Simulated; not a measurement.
Consider the ligand exchange at a B–C bond: `OBCS[SiH3]` + `N[SiH3]` → `OBN[SiH3]` + `CS[SiH3]`.

Gas-phase electronic energies from the program, PBE0-D4/def2-TZVP geometries. CCSD(T)/CBS adds triple-zeta CCSD(T) − MP2 to the extrapolated MP2 energy (def2 sets, frozen cores). This one scheme is used for every species. Functionals use def2-TZVPP. One conformer a species, not always the lowest.

| level | ΔE (kJ/mol) |
| --- | --- |
| PBE0-D4 | -112.5 |
| MP2/CBS(def2) | -113.4 |

What does CCSD(T)/CBS give? (Estimate.)

The calculation gave: -112.9 kJ/mol. The listed levels differ from it by 0.4, -0.5 kJ/mol.

What do rigid-rotor, harmonic-oscillator terms from PBE0-D4/def2-TZVP frequencies (298.15 K, 1 bar) make of the CCSD(T)/CBS value? (Best estimate.)

Computed: ΔZPE = +4.3 kJ/mol, ΔH = -110.2 kJ/mol, ΔS = -14 J/(mol·K), ΔG = -106.0 kJ/mol. Modes under 50 cm⁻¹ make the entropy rough.

Largest T1 diagnostic among the species: 0.012.

From BLYP to BHLYP (50 % exact exchange), in def2-TZVPP and without D4, ΔE moves by −4.6 kJ/mol. In def2-TZVPP, CCSD(T) changes the Hartree–Fock value by +7.3 kJ/mol (the triples alone add +0.8 kJ/mol) and MP2 changes it by +6.7 kJ/mol. Leaving LDA and LC-ωPBE aside and taking each functional with its dispersion term where it has one, the values, not all of them listed here, spread over 8.4 kJ/mol, from BHLYP-D4 to revPBE-D4. LDA lies −4.1 kJ/mol from PBE without D4.

CCSD(T)/CBS has its own doubt, a few kJ/mol and more with outer-core shells, so smaller differences from it don't rank the levels.

Wall times of runs on species here (7 to 12 atoms): revPBE-D4/def2-TZVPP single point (4 runs), 0.55 to 3 s each; PBE0-D4/def2-TZVPP single point (4 runs), 0.6 to 4.9 s each; PBE0-D4/def2-TZVP relaxation (4 runs), 4 to 35 s each; PBE0-D4/def2-TZVP vibrational analysis (4 runs), 15 s to 5.4 min each. They ran on 2 to 4 threads of various Arm Neoverse and Intel Xeon processors. The hosts were shared with other jobs. The program was a development build.
